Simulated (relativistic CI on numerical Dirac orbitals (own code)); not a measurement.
# Line list: Electric-dipole lines, Sg⁶⁹⁺

Method of calculation: Dirac-Coulomb-Breit CI, separate exchange-only KLI orbitals for each configuration, model QED (radiative potential, 1s self-energy scaled to tabulated hydrogen-like ionisation energies), unscaled Slater integrals (own radial code, finite nucleus).

Configurations in the expansion (outside the closed core [Ar] 3d10): 4s2 4p6 4d, 4s2 4p6 4f, 4s2 4p5 4d2, 4s2 4p5 4d 4f, 4s 4p6 4d2, 4s 4p6 4d 4f, 4s2 4p6 5s, 4s2 4p6 5p, 4p6 4d3, 4p5 4d4, 4p5 4d3 4f, 4s 4p6 4f2, 4s 4p5 4f3, 4p6 4f3. Double excitations out of closed p, d and f shells are left out; levels of such configurations are missing from the list, as are those of other unlisted configurations, and high levels can miss mixing partners.

```
λ vac (nm)                       Lower                        Upper   A (s⁻¹)        gf  Branching (%)
    1.2567       4s2 4p6 4d 2D_3/2 [1]    4s2 4p5 4d2 2D°_3/2 [110]  4.25e+13  4.02e+00           99.9
    1.2583     4s2 4p6 4f 2F°_7/2 [24]   4s2 4p5 4d 4f 2D_5/2 [156]  2.53e+13  3.60e+00           84.6
    1.2629       4s2 4p6 4d 2D_5/2 [2]    4s2 4p5 4d2 2P°_3/2 [118]  2.73e+13  2.61e+00          100.0
    1.2659     4s2 4p6 4f 2F°_7/2 [24]   4s2 4p5 4d 4f 2G_9/2 [155]  2.21e+13  5.32e+00           85.7
    1.2664       4s2 4p6 4d 2D_5/2 [2]    4s2 4p5 4d2 2F°_7/2 [117]  2.73e+13  5.24e+00          100.0
    1.2664       4s2 4p6 4d 2D_3/2 [1]    4s2 4p5 4d2 2P°_1/2 [109]  2.03e+13  9.75e-01          100.0
    1.2691     4s2 4p6 4f 2F°_7/2 [24]   4s2 4p5 4d 4f 2F_7/2 [154]  2.38e+13  4.59e+00           84.2
    1.2706       4s2 4p6 4d 2D_5/2 [2]    4s2 4p5 4d2 2D°_5/2 [116]  2.80e+13  4.07e+00          100.0
    1.3083       4s2 4p6 4d 2D_3/2 [1]    4s2 4p5 4d2 4G°_5/2 [108]  7.10e+12  1.09e+00           99.9
    1.3090     4s2 4p6 4f 2F°_5/2 [23]   4s2 4p5 4d 4f 2G_7/2 [142]  1.62e+13  3.32e+00           59.9
    1.3865     4s2 4p5 4d2 4F°_5/2 [5]      4s 4p6 4d2 4F_5/2 [120]  8.27e+12  1.43e+00           27.9
    1.3870  4s2 4p5 4d 4f 2I_11/2 [35]   4s 4p6 4d 4f 4H°_9/2 [182]  1.70e+13  4.90e+00           59.5
    1.3870  4s2 4p5 4d 4f 4I_13/2 [52]  4s 4p6 4d 4f 4H°_11/2 [192]  1.68e+13  5.82e+00           58.2
    1.3876   4s2 4p5 4d2 2H°_11/2 [13]      4s 4p6 4d2 2G_9/2 [130]  1.63e+13  4.71e+00           57.0
    1.3886     4s2 4p5 4d2 2G°_7/2 [6]      4s 4p6 4d2 4F_5/2 [120]  1.87e+13  3.24e+00           63.1
    1.3887     4s2 4p5 4d2 4D°_3/2 [3]      4s 4p6 4d2 4F_3/2 [119]  1.17e+13  1.36e+00           37.8
    1.3937    4s2 4p5 4d2 4F°_7/2 [10]      4s 4p6 4d2 4F_5/2 [128]  1.25e+13  2.18e+00           42.2
    1.3939     4s2 4p5 4d2 2P°_3/2 [7]      4s 4p6 4d2 4P_1/2 [121]  2.73e+13  1.59e+00           90.9
    1.3942     4s2 4p5 4d2 4G°_9/2 [9]      4s 4p6 4d2 4F_7/2 [127]  1.63e+13  3.79e+00           55.9
    1.3950     4s2 4p5 4d2 4D°_1/2 [4]      4s 4p6 4d2 4F_3/2 [119]  8.04e+12  9.38e-01           25.9
    1.3950   4s2 4p5 4d2 4G°_11/2 [25]      4s 4p6 4d2 4F_9/2 [139]  1.60e+13  4.67e+00           57.9
    1.3990     4s2 4p5 4d2 4F°_5/2 [5]      4s 4p6 4d2 4F_3/2 [119]  1.01e+13  1.18e+00           32.5
    1.4008    4s2 4p5 4d2 2F°_7/2 [28]      4s 4p6 4d2 2D_5/2 [140]  1.71e+13  3.01e+00           61.7
    1.4089    4s2 4p5 4d2 2G°_9/2 [19]      4s 4p6 4d2 2G_9/2 [130]  8.22e+12  2.45e+00           28.7
    2.5848       4s2 4p6 4d 2D_3/2 [1]      4s2 4p6 4f 2F°_5/2 [23]  6.56e+12  3.94e+00          100.0
    2.6546     4s2 4p5 4d2 4F°_5/2 [5]    4s2 4p5 4d 4f 4G_7/2 [45]  2.30e+12  1.94e+00           75.3
    2.6580     4s2 4p5 4d2 4D°_3/2 [3]    4s2 4p5 4d 4f 4F_5/2 [43]  1.88e+12  1.20e+00           70.0
    2.6743     4s2 4p5 4d2 2G°_7/2 [6]    4s2 4p5 4d 4f 2H_9/2 [44]  2.89e+12  3.10e+00           98.3
    2.6885     4s2 4p5 4d2 4D°_1/2 [4]    4s2 4p5 4d 4f 4F_3/2 [42]  2.23e+12  9.66e-01           86.5
    2.6984    4s2 4p5 4d2 2G°_9/2 [19]   4s2 4p5 4d 4f 2H_11/2 [81]  2.27e+12  2.98e+00           94.3
    2.7083   4s2 4p5 4d2 2H°_11/2 [13]   4s2 4p5 4d 4f 2I_13/2 [73]  2.40e+12  3.69e+00           99.7
    2.7110     4s2 4p5 4d2 4G°_9/2 [9]   4s2 4p5 4d 4f 4H_11/2 [68]  1.55e+12  2.04e+00           76.9
    2.7177    4s2 4p5 4d2 2G°_7/2 [14]    4s2 4p5 4d 4f 2H_9/2 [72]  1.71e+12  1.89e+00           83.6
    2.7243     4s2 4p6 4f 2F°_7/2 [24]   4s2 4p5 4d 4f 2D_5/2 [107]  4.15e+12  2.77e+00           68.6
    2.7401     4s2 4p6 4f 2F°_7/2 [24]   4s2 4p5 4d 4f 2F_7/2 [106]  3.84e+12  3.46e+00           67.7
    2.7485       4s2 4p6 4d 2D_3/2 [1]     4s2 4p5 4d2 2P°_1/2 [22]  4.77e+12  1.08e+00          100.0
    2.7500       4s2 4p6 4d 2D_5/2 [2]     4s2 4p5 4d2 2D°_5/2 [33]  5.63e+12  3.83e+00           99.9
    2.7709       4s2 4p6 4d 2D_5/2 [2]     4s2 4p5 4d2 2P°_3/2 [32]  4.17e+12  1.92e+00           99.9
    2.8015       4s2 4p6 4d 2D_3/2 [1]     4s2 4p5 4d2 2D°_3/2 [21]  4.06e+12  1.91e+00           99.9
    2.8589       4s2 4p6 4d 2D_5/2 [2]     4s2 4p5 4d2 2F°_7/2 [31]  2.74e+12  2.69e+00          100.0
    2.9222     4s2 4p6 4f 2F°_5/2 [23]    4s2 4p5 4d 4f 2F_7/2 [90]  2.96e+12  3.03e+00           82.8
    3.2189    4s2 4p5 4d2 4F°_9/2 [27]   4s2 4p5 4d 4f 2H_11/2 [99]  1.90e+12  3.54e+00           88.0
    3.2298   4s2 4p5 4d2 4G°_11/2 [25]   4s2 4p5 4d 4f 4H_13/2 [94]  1.86e+12  4.07e+00           94.9
    3.2484    4s2 4p5 4d2 2F°_7/2 [31]   4s2 4p5 4d 4f 2G_9/2 [105]  2.13e+12  3.37e+00           45.8
    3.3405     4s2 4p5 4d2 4G°_9/2 [9]   4s2 4p5 4d 4f 2H_11/2 [50]  7.70e+11  1.55e+00           87.6
```

Terms are leading LS components. Brackets give the number of a level in order of energy, since labels repeat. The list gives strong lines, with weight on those to low levels, without lines whose two gauges differ by over a factor of 2.5, among the lowest 200 of 2140 levels, so that lines to higher ones, which can be the strongest, are missing. Levels whose partners in the same complex of configurations lie outside the list can be far off, and so can their lines. Rates are taken at the computed energies, electric ones in the length gauge.

At this charge energies of transitions that change n are usually good to better than 1 %, and those within a shell (Δn = 0) to a few per cent.

LS names give the leading component of a level, which can be under half, so a name can repeat, a term be missing and a line seem to break the LS rules.

Cost: the calculation behind this took 2.7 s on one thread of Arm Neoverse N1. The host was shared, so the time is rough.
